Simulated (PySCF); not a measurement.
Screening by computed properties: pick the candidate that meets the target.

Each SMILES stands for a single optimised conformer of the isolated species, non-relativistic unless stated; the electronic structure was computed with PySCF and density fitting.

The conformers computed, where there is a choice (atom-mapped SMILES and torsion angles):
- `[CH:1]#[C:2][CH2:3][S:4][SiH2:5][S:6][CH3:7]`: C2–C3–S4–Si5 -61°, C3–S4–Si5–S6 -39°, S4–Si5–S6–C7 -178°
- `[CH3:1][CH2:2][c:3]1[cH:4][cH:5][cH:6][cH:7][n:8]1`: C1–C2–C3–C4 -85°
- `[CH3:1][C:2](=[O:3])/[P:4]=[C:5](\[CH3:6])[F:7]`: C1–C2–P4–C5 -176°
- `[CH3:1][NH:2][C@:3]12[CH:4]=[CH:5][C@H:6]1[CH:7]=[CH:8]2`: C1–N2–C3–C4 42°
- `[CH3:1][CH:2]([CH3:3])[C@@:4]([CH3:5])([F:6])[S:7](=[O:8])(=[O:9])[Cl:10]`: C1–C2–C4–C5 -66°, C2–C4–S7–O8 87°
- `[CH2:1]=[CH:2][CH2:3][P@@H+:4]([CH3:5])[CH2:6][CH3:7]`: C1–C2–C3–P4 -117°, C2–C3–P4–C5 60°, C3–P4–C6–C7 173°

The conformers of `C=C[C@@H]1CC[SiH2]N1` aren't listed.

Task: Wanted: static isotropic polarisability between 90 au and 100 au (B3LYP/def2-SVPD) and lowest singlet excitation above 4 eV (TDDFT B3LYP/def2-SVPD), at GFN2-xTB geometries. Which candidate meets both?
A. `CCc1ccccn1`
B. `C=C[C@@H]1CC[SiH2]N1`
C. `[CH2+]C1=CC=CC=C1F`
D. `C#CCS[SiH2]SC`
E. `CC(=O)/P=C(\C)F`

Result: B. Computed values:
```csv
species,static isotropic polarisability,lowest singlet excitation
[CH2+]C1=CC=CC=C1F,78.4 au,2.84 eV
CC(=O)/P=C(\C)F,81.7 au,3.00 eV
CCc1ccccn1,87.2 au,4.81 eV
C=C[C@@H]1CC[SiH2]N1,92.0 au,5.46 eV
C#CCS[SiH2]SC,114.7 au,5.05 eV
```

Task: Wanted: smallest rotational constant between 1.1 GHz and 1.5 GHz (GFN2-xTB) and HOMO energy above -8 eV (PBE0/pcSseg-1), at GFN2-xTB geometries. Which candidate meets both?
A. `CC1=CC=CC(C)=N1`
B. `CC(C)[C@@](C)(F)S(=O)(=O)Cl`
C. `C([P@@H+](C)CC)C=C`
D. `CN[C@]12C=C[C@H]1C=C2`
E. `O=[N+]=N`

Result: A. Computed values:
```
                    species  smallest rotational constant  HOMO energy
CC(C)[C@@](C)(F)S(=O)(=O)Cl                     0.700 GHz     -8.98 eV
         C([P@@H+](C)CC)C=C                     0.936 GHz    -11.77 eV
            CC1=CC=CC(C)=N1                     1.272 GHz     -7.07 eV
      CN[C@]12C=C[C@H]1C=C2                     1.692 GHz     -6.23 eV
                   O=[N+]=N                    12.147 GHz    -18.42 eV
```

Wall times: PBE0/pcSseg-1 NMR shielding (5 runs, 4 to 21 atoms), 3.3 s to 2.7 min each; TDDFT B3LYP/def2-SVPD (5 runs, 13 to 18 atoms), 36 to 97 s each. They ran on one thread of Arm Neoverse N1 or Intel Xeon at 2.5 GHz (where recorded). The times give a sense of scale, and aren't a controlled comparison. Some hosts were shared with other jobs, which can slow a run.
